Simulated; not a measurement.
Species: Ga IV. Configuration: [Ar] 3d10. Calculated with a radial shooting solver on a logarithmic mesh with Libxc functionals: Dirac Kohn-Sham, PBE, spin-unpolarised, spherical densities, finite nucleus; Fermi nuclear charge, rms radius 3.9973 fm.

Unscreened Slater integrals over Kohn-Sham orbitals (hartree). Large and small components are both included. Empty in this configuration: 4s1/2.

F0(3d5/2,3d5/2): 1.1748
F2(3d5/2,3d5/2): 0.54330
F4(3d5/2,3d5/2): 0.33793
F0(3d5/2,3d3/2): 1.1787
F2(3d5/2,3d3/2): 0.54507
G2(3d5/2,3d3/2): 0.54436
G4(3d5/2,3d3/2): 0.33861
F0(3d5/2,3p3/2): 1.2414
F2(3d5/2,3p3/2): 0.58567
G1(3d5/2,3p3/2): 0.72071
G3(3d5/2,3p3/2): 0.43850
F0(3d5/2,3p1/2): 1.2507
G3(3d5/2,3p1/2): 0.44179
F0(3d5/2,4s1/2): 0.57732
G2(3d5/2,4s1/2): 0.065477
F0(3d3/2,3d3/2): 1.1826
F2(3d3/2,3d3/2): 0.54687
F0(3d3/2,3p3/2): 1.2456
F2(3d3/2,3p3/2): 0.58759
G1(3d3/2,3p3/2): 0.72237
G3(3d3/2,3p3/2): 0.43962
F0(3d3/2,3p1/2): 1.2550
G1(3d3/2,3p1/2): 0.72967
F0(3d3/2,4s1/2): 0.57779
G2(3d3/2,4s1/2): 0.064629
F0(3p3/2,3p3/2): 1.3253
F2(3p3/2,3p3/2): 0.66136
F0(3p3/2,3p1/2): 1.3357
G2(3p3/2,3p1/2): 0.66558
F0(3p3/2,4s1/2): 0.58670
G1(3p3/2,4s1/2): 0.039790
F0(3p1/2,3p1/2): 1.3464
F0(3p1/2,4s1/2): 0.58762
G1(3p1/2,4s1/2): 0.039260
F0(4s1/2,4s1/2): 0.45993

Run time: the calculation behind this took 0.1 s of wall time on one thread (processor not recorded).
